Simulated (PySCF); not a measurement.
Choosing a molecule for a target property.

Species are written as SMILES; each is one conformer at its optimised geometry, gas phase, non-relativistic unless stated. Electronic properties by PySCF.

Dipoles, sizes and rotational constants follow the conformer. The torsions of the flexible species, by atom-mapped SMILES:
- `[CH2:1]=[CH:2][CH2:3][N:4]([NH2:5])[CH:6]1[CH2:7][CH2:8]1`: C1–C2–C3–N4 137°, C2–C3–N4–N5 65°, C3–N4–C6–C7 152°, H–N5–N4–C3 78°, H–N5–N4–C3 -163°
- `[CH:1]#[C:2][c:3]1[n:4][n:5]([CH2:6][CH3:7])[n:8][c:9]1[CH2:10][CH3:11]`: N4–N5–C6–C7 86°, N8–C9–C10–C11 106°
- `[CH:1]#[C:2][C@@H:3]([CH3:4])[C@H:5]([NH2:6])[CH2:7][NH2:8]`: C2–C3–C5–N6 71°, C3–C5–C7–N8 177°, H–N6–C5–C3 -58°, H–N6–C5–C3 -174°, H–N8–C7–C5 -176°, H–N8–C7–C5 65°
- `[CH2:1]=[CH:2][P@@:3]1(=[S:4])[CH2:5][C@@H:6]1[C:7]([F:8])([F:9])[F:10]`: C1–C2–P3–S4 1°, C5–C6–C7–F8 -157°
- `[CH3:1][CH2:2][CH2:3][CH2:4][P:5]([SiH3:6])[CH2:7][CH3:8]`: C1–C2–C3–C4 178°, C2–C3–C4–P5 -58°, C3–C4–P5–Si6 -171°, C4–P5–C7–C8 -48°
- `[CH2:1]=[CH:2][O:3][C:4](=[CH2:5])[c:6]1[cH:7][cH:8][cH:9][s:10]1`: C1–C2–O3–C4 164°, C2–O3–C4–C5 -25°, O3–C4–C6–C7 -4°
- `[CH3:1][CH2:2][CH2:3][F:4]`: C1–C2–C3–F4 180°

(1) Wanted: HOMO–LUMO gap above 7.4 eV (PBE0/pcSseg-1) and dipole moment above 1.8 D (PBE0/pcSseg-1), at GFN2-xTB geometries. Which candidate meets both?
A. `C=CCN(N)C1CC1`
B. `C#C[C@@H](C)[C@H](N)CN`
C. `FC(F)(F)[C@H]1C[P@@]1(C=C)=S`
D. `C(CCC)P(CC)[SiH3]`
E. `C#C/C=C/C#CC(F)(F)F`
F. `CCn1nc(CC)c(C#C)n1`

(2) Wanted: HOMO energy between -6.5 eV and -6.4 eV (PBE0/pcSseg-1) and smallest rotational constant above 0.57 GHz (GFN2-xTB), at GFN2-xTB geometries. Which candidate meets both?
A. `C=COC(=C)c1cccs1` (C8H8OS)
B. `C#Cc1nn(CC)nc1CC` (C8H11N3)
C. `CCCF` (C3H7F)
D. `C1C(C1)N(CC=C)N` (C6H12N2)
E. `C#C[C@@H](C)[C@H](N)CN` (C6H12N2)
F. `C#C/C=C/C#CC(F)(F)F` (C7H3F3)

Answers

(1) B. Computed values:
| species | HOMO–LUMO gap | dipole moment |
| --- | --- | --- |
| C#C/C=C/C#CC(F)(F)F | 5.02 eV | 3.56 D |
| FC(F)(F)[C@H]1C[P@@]1(C=C)=S | 5.49 eV | 5.20 D |
| CCn1nc(CC)c(C#C)n1 | 6.36 eV | 0.96 D |
| C(CCC)P(CC)[SiH3] | 6.86 eV | 1.51 D |
| C=CCN(N)C1CC1 | 7.11 eV | 2.01 D |
| C#C[C@@H](C)[C@H](N)CN | 7.76 eV | 2.34 D |

(2) D. Computed values:
```
                         species  HOMO energy  smallest rotational constant
                    CCCF (C3H7F)     -9.18 eV                     3.539 GHz
    C#C/C=C/C#CC(F)(F)F (C7H3F3)     -7.48 eV                     0.404 GHz
      C#Cc1nn(CC)nc1CC (C8H11N3)     -6.90 eV                     0.600 GHz
C#C[C@@H](C)[C@H](N)CN (C6H12N2)     -6.60 eV                     1.267 GHz
       C1C(C1)N(CC=C)N (C6H12N2)     -6.46 eV                     0.987 GHz
       C=COC(=C)c1cccs1 (C8H8OS)     -6.33 eV                     0.546 GHz
```

Cost: 8 timed runs behind this (PBE0/pcSseg-1 NMR shielding; inputs of 11 to 25 atoms) needed 5.9 s to 2.6 min of wall time each (median 33 s), on one thread of various Arm Neoverse and Intel Xeon processors (where recorded). Some hosts were shared with other jobs, which can slow a run.
